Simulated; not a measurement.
Results of a calculation; reference values are marked as such.
Ionisation of the thorium ion Th2+, [Rn] 5f1 6d1, to Th3+, [Rn] 5f1, under several functionals. Dirac Kohn-Sham, spin-unpolarised, spherical densities, point nucleus; open shells are shared between the two j in proportion to 2j + 1; a radial shooting solver on a logarithmic mesh with Libxc functionals.

functional,E(Th2+) (hartree),Exc (hartree),IE (eV),-e(HOMO) (eV),<r> HOMO (bohr),IE error (eV)
Wu-Cohen GGA,-26534.2670,-457.8598,17.466,13.309,1.682,-0.854
PW91,-26538.0573,-461.6812,17.571,13.360,1.685,-0.749
"LDA (Slater exchange, Perdew-Wang correlation)",-26522.3503,-445.8365,17.701,13.545,1.683,-0.619
PBEsol,-26529.2223,-452.7650,17.471,13.328,1.682,-0.849
exchange-only B88,-26532.2671,-455.8339,16.634,12.182,1.713,-1.686
"LDA (Slater exchange, Perdew-Zunger correlation)",-26522.3627,-445.8490,17.707,13.544,1.683,-0.613

NIST Atomic Spectra Database: 18.32 eV (semi-empirical). Closest: LDA (Slater exchange, Perdew-Zunger correlation). The Delta-SCF values span 1.07 eV, the total energies 15.71 hartree. The highest occupied level is 5f7/2. Spin polarisation and multiplet splitting are left out, so open shells lie too high by an amount that depends on their filling. Sharing an open shell by 2j + 1 raises it above the true ground level by a part of the spin-orbit splitting, which enters the differences from NIST.

Beside tabulated values, note that spin-unpolarised runs miss the spin-polarisation part of the exchange energy of open shells.

Run times: 12 timed runs behind this needed 0.27 to 0.32 s of wall time each (median 0.3 s), on one thread (processor not recorded).
